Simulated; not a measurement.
A set of 12 reactions (group exchange), with CCSD(T)/CBS values in kJ/mol:

| reaction | ΔE |
| --- | --- |
| `CBBOC` + `[SiH3][Al]1[CH2][SiH2]1` → `C[SiH2][Al]1[CH2][SiH2]1` + `CBBO` | -86.4 |
| `[SiH3][SiH2][TeH]` + CH₃NH₂ → `NC[TeH]` + `[SiH3][SiH3]` | 98.5 |
| `BBCCCl` + `N=CO` → `BBC(=N)O` + `CCCl` | 12.4 |
| `BOC(C)=O` + `C[CH]1[CH2][Al]1[CH3]` → `[BH2][Al]1[CH2][CH]1C` + `COC(C)=O` | 204.1 |
| `[GeH3][Te][GeH3]` + `CSSC` → `CS[S][GeH3]` + `C[Te][GeH3]` | 18.4 |
| `C=C[CH2][GeH2][F]` + `CCCF` → `FC[CH2][GeH2][F]` + `C=CCC` | 5.3 |
| `CB(C)CO` + `C[CH2][Zn][F]` → `C[CH](C)[Zn][F]` + `CBCO` | 58.4 |
| `C[N](C)[GaH2]` + `[CH3][AlH][Cl]` → `[CH3][Al]([Cl])[GaH2]` + `CNC` | 35.8 |
| `BCCl` + `N[SiH3]` → `N[SiH2]CCl` + BH₃ | 5.3 |
| `C[SiH2]O[SiH2]F` + `C=C` → `C=C[SiH2]O[SiH2]F` + CH₄ | -5.4 |
| `C[N](C)[In]([Cl])[Cl]` + `C=C(S)S` → `C[N](C)[In]([SH])[Cl]` + `C=C(S)Cl` | 42.0 |
| `[Cu][Br]` + `Cc1ccccc1` → `[Cu][c]1ccccc1` + `CBr` | 204.9 |

Isolated molecules relaxed with PBE0-D4/def2-TZVP; ΔE leaves out vibrations. CCSD(T)/CBS is the MP2 limit (def2-TZVPP, def2-QZVPP) plus CCSD(T) − MP2 in def2-TZVPP, frozen cores. This one scheme is used for every species. DFT in def2-TZVPP. B3LYP here is the variant with VWN-RPA as its local correlation; programs differ in this. def2 core potentials past Kr. For Br, Ga, Ge, In, Te outer-core shells are correlated without core-valence functions, which leaves a few kJ/mol of doubt a bond. Scalar relativity is left out up to krypton. Each species was taken in one conformer, which may not be the lowest.

**Question.** Give the mean, mean absolute and largest difference (level minus CCSD(T)/CBS, kJ/mol) for: PBE-D4, r2SCAN-D4, B3LYP-D4, ωB97X-V, PBE, r2SCAN, PBE0, B3LYP, HF/def2-TZVPP, CCSD(T)/def2-TZVPP, SCS-MP2/def2-QZVPP, HF/CBS(def2), MP2/CBS(def2), CCSD/CBS(def2). (Estimate.)

**Answer.** Computed: 
```json
{"level": "PBE-D4", "mean": "-6.4", "mean absolute": "9.1", "largest": "-39.9"}
{"level": "r2SCAN-D4", "mean": "-2.4", "mean absolute": "5.3", "largest": "-22.2"}
{"level": "B3LYP-D4", "mean": "-2.2", "mean absolute": "4.5", "largest": "-18.0"}
{"level": "ωB97X-V", "mean": "1.2", "mean absolute": "2.1", "largest": "6.1"}
{"level": "PBE", "mean": "-6.4", "mean absolute": "9.8", "largest": "-39.0"}
{"level": "r2SCAN", "mean": "-2.4", "mean absolute": "5.4", "largest": "-22.3"}
{"level": "PBE0", "mean": "-1.3", "mean absolute": "5.4", "largest": "-18.0"}
{"level": "B3LYP", "mean": "-2.0", "mean absolute": "5.6", "largest": "-16.0"}
{"level": "HF/def2-TZVPP", "mean": "8.1", "mean absolute": "11.5", "largest": "67.9"}
{"level": "CCSD(T)/def2-TZVPP", "mean": "-1.3", "mean absolute": "2.3", "largest": "-10.9"}
{"level": "SCS-MP2/def2-QZVPP", "mean": "0.7", "mean absolute": "2.8", "largest": "11.5"}
{"level": "HF/CBS(def2)", "mean": "8.6", "mean absolute": "11.8", "largest": "69.6"}
{"level": "MP2/CBS(def2)", "mean": "1.3", "mean absolute": "4.5", "largest": "15.8"}
{"level": "CCSD/CBS(def2)", "mean": "1.9", "mean absolute": "2.5", "largest": "15.4"}
```

The largest T1 diagnostic in the set is 0.026, for `[Cu][c]1ccccc1` (customary mark 0.02).

CCSD(T)/CBS is a level of theory with its own doubt, and the functionals carry their triple-zeta basis error, so these figures describe this set and don't rank the functionals.

Wall-clock times of runs on species here (2 to 15 atoms): PBE-D4/def2-TZVPP single point (48 runs), 0.3 to 21 s each on 2 to 8 threads, plus one NVIDIA H100 GPU for 5 of the runs; B3LYP-D4/def2-TZVPP single point (48 runs), 0.4 to 15 s each on 2 to 8 threads, plus one NVIDIA H100 GPU for 5 of the runs; wB97X-V/def2-TZVPP single point (48 runs), 0.75 to 23 s each on 2 to 8 threads, plus one NVIDIA H100 GPU for 5 of the runs; MP2/def2-QZVPP single point (36 runs), 4.2 to 77 s each on 2 to 4 threads, plus one NVIDIA H100 GPU for 3 of the runs; CCSD(T)/def2-QZVPP single point (7 runs), 4.6 s to 9.2 min each on 2 to 4 threads, plus one NVIDIA H100 GPU for 3 of the runs; PBE0-D4/def2-TZVP vibrational analysis (41 runs), 1.7 s to 9.3 min each on 2 to 8 threads, plus one NVIDIA H100 GPU for 5 of the runs. They ran on various AMD EPYC, Arm Neoverse and Intel Xeon processors (where recorded). Some hosts and some GPUs were shared, so the times are rough. The program was a development build.
